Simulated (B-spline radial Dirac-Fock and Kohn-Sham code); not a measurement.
**Cm⁴⁺: photoemission with 562 eV photons**

System: curium as Cm⁴⁺, [Rn] 5f6.

Calculated with a radial atomic solver, using independent-particle photoionisation in a Dirac-Hartree-Slater potential with a Latter tail, all multipoles, thresholds from Dirac-Fock ΔSCF. The asymmetry parameter β is from the dipole term alone. Kinetic energies are from the vacuum level. Open shells are spread statistically over j, without multiplet splitting.

```tsv
subshell	electrons	binding (eV)	kinetic (eV)	σ (kb)	β
N6 (4f5/2)	6	541.3	20.75	442	1.46
N7 (4f7/2)	8	527.3	34.71	1010	1.31
O1 (5s)	2	442.1	119.9	35.0	0.76
O2 (5p1/2)	2	366.8	195.2	27.0	-0.04
O3 (5p3/2)	4	294.2	267.8	130	0.17
O4 (5d3/2)	4	180.9	381.1	91.0	-0.29
O5 (5d5/2)	6	169.9	392.1	156	0.26
O6 (5f5/2)	2.57	52.16	509.8	81.6	0.49
O7 (5f7/2)	3.43	50.71	511.3	108	0.55
P1 (6s)	2	104.3	457.7	10.5	1.18
P2 (6p1/2)	2	78.95	483.0	6.56	0.23
P3 (6p3/2)	4	65.26	496.7	27.7	0.59
```

Branching ratios of the spin-orbit partners (statistical value in brackets): 4f 2.28 (1.33), 5p 4.81 (2.00), 5d 1.72 (1.50), 5f 1.33 (1.33), 6p 4.22 (2.00).
